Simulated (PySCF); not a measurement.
Where the electron goes

Compound: trans-Mo(C2H4)2(CO)4, C8H8MoO4 (singlet state).
Cartesian coordinates in Å at the PBE0-D3(BJ)/def2-SVP level; atoms count from 1:
```
atom  x, y, z in Å
Mo1   -0.010    0.001    0.004
C2    -0.023    0.693    2.209
C3     0.002   -0.713    2.201
H4     0.886    1.249    2.452
H5    -0.953    1.216    2.450
H6    -0.907   -1.272    2.439
H7     0.932   -1.238    2.439
C8    -0.711    0.002   -2.199
C9     0.695    0.028   -2.197
H10   -1.234   -0.926   -2.443
H11   -1.270    0.913   -2.432
H12    1.220    0.959   -2.430
H13    1.252   -0.880   -2.443
C14    2.027    0.034    0.114
O15    3.170    0.051    0.172
C16   -2.047   -0.040    0.112
O17   -3.189   -0.065    0.169
C18   -0.045    2.038   -0.093
O19   -0.063    3.181   -0.145
C20    0.030   -2.035   -0.120
O21    0.053   -3.177   -0.189
```

Theory: TDDFT B3LYP/def2-SVPD, vertical, gas phase, core orbitals frozen in the response, def2 core potentials past Kr in PySCF. Spin–orbit coupling is left out.

Kohn–Sham orbitals with the atoms that hold most of them (Löwdin shares over 4%, at most four atoms):

| orbital | ε (eV) | atoms |
| --- | --- | --- |
| LUMO+2 | -1.41 | C14 12%, C20 12%, C16 12%, C18 12% |
| LUMO+1 | -1.54 | C16 23%, C14 23%, O17 16%, O15 16% |
| LUMO | -1.54 | C18 23%, C20 23%, O21 16%, O19 16% |
| HOMO | -6.65 | Mo1 49%, C20 6%, C14 6%, C16 6% |
| HOMO-1 | -6.65 | Mo1 49%, C8 10%, C9 10%, C16 6% |
| HOMO-2 | -6.65 | Mo1 49%, C3 10%, C2 10%, C20 6% |
| HOMO-3 | -8.27 | C3 17%, C2 17%, C9 17%, C8 17% |

Within 0.005 eV of a neighbour in this list lie HOMO-2/HOMO-1/HOMO and LUMO/LUMO+1 (point group found: D2d); within a degenerate set the shares of single atoms can hang on how the components are chosen.

(1) How does S1 compare with the orbital gap of 5.11 eV?

Answers

(1) S1 is at 3.90 eV (f = 0.0000), 1.20 eV below the gap, made of HOMO-2/HOMO-1/HOMO→LUMO/LUMO+1 (≥85%). 

For S1 the Löwdin share of molybdenum is 49% in HOMO-1 and at most 16% in LUMO+1.

Next come S2 at 3.93 eV (f 0.0000), HOMO-2/HOMO-1/HOMO→LUMO/LUMO+1 (≥86%); S3 at 4.01 eV (f 0.0016), HOMO-2/HOMO-1/HOMO→LUMO/LUMO+1 (≥42%), HOMO-2/HOMO-1/HOMO→LUMO+2 (≥28%), HOMO-2/HOMO-1/HOMO→LUMO+3 (≥20%); S4 at 4.01 eV (f 0.0016), HOMO-2/HOMO-1/HOMO→LUMO/LUMO+1 (≥42%), HOMO-2/HOMO-1/HOMO→LUMO+2 (≥28%), HOMO-2/HOMO-1/HOMO→LUMO+3 (≥20%); S5 at 4.05 eV (f 0.0000), HOMO-2/HOMO-1/HOMO→LUMO+2 (≥97%).

Orbitals of the list HOMO-3 to LUMO+2 that lie within 0.01 eV of each other are written together with a slash and their weights summed (≥ marks a lower bound); for degenerate orbitals outside that list single weights are arbitrary.

Löwdin shares depend on the basis, the more so with diffuse functions.

On 2 threads, Intel Xeon 6975P-C (x86_64), shared host, this took 97 s wall, 3.6 min CPU (grids of density and orbitals included) and 2.4 GiB of memory at its peak.
